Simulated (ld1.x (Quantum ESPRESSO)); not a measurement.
Debugging a pseudopotential input (Ce, ld1.x (Quantum ESPRESSO) 7.5)

Command:

```bash
ld1.x < Ce.in > Ce.out
```

Input:

```
&input
   title='Ce', zed=58., rel=1, dft='PBESOL', iswitch=3,
   config='[Xe] 4f1 5d0 6s0 6p0',
   nld=4, rlderiv=3.50, eminld=-4.0, emaxld=5.0, deld=0.02
 /
 &inputp
   pseudotype=5, lpaw=.true., tm=.true., lloc=-1, rcloc=1.15,
   nlcc=.true., rcore=1.30,
   which_augfun='PSQ', rmatch_augfun=0.95,
   file_pseudopw='Ce.UPF', file_wfcaegen='ae.wfc', file_wfcncgen='nc.wfc', file_beta='beta', file_chi='chi', file_wfcusgen='us.wfc'
 /
8
6S  1  0   0.00   0.00  2.55  2.75  0.0
6S  1  0   0.00  -0.15  2.55  2.75  0.0
6P  2  1   0.00   0.00  2.85  3.20  0.0
6P  2  1   0.00  -0.10  2.85  3.20  0.0
5D  3  2   0.00   0.00  1.55  2.10  0.0
5D  3  2   0.00  -0.70  1.55  2.10  0.0
4F  4  3   1.00   0.00  1.15  1.55  0.0
4F  4  3   0.00   0.20  1.15  1.55  0.0
 &test
   configts(1)='4f1 5d0 6s0 6p0'
 /
```

Output:

```
Program LD1 v.7.5

 %%%%%%%%%%%%%%%%%%%%%%%%%%%%%%%%%%%%%%%%%%%%%%%%%%%%%%%%%%%%%%%%%%%%%%%%%%%%%%
     Error in routine ld1_readin (1):
     specify correct pseudotype
 %%%%%%%%%%%%%%%%%%%%%%%%%%%%%%%%%%%%%%%%%%%%%%%%%%%%%%%%%%%%%%%%%%%%%%%%%%%%%%

     stopping ...
```

Q: This input was made by a single change from one that runs to its end. What was changed?

A: The change: pseudotype changed from 3 to 5. The program refuses the input: "ld1_readin: specify correct pseudotype".
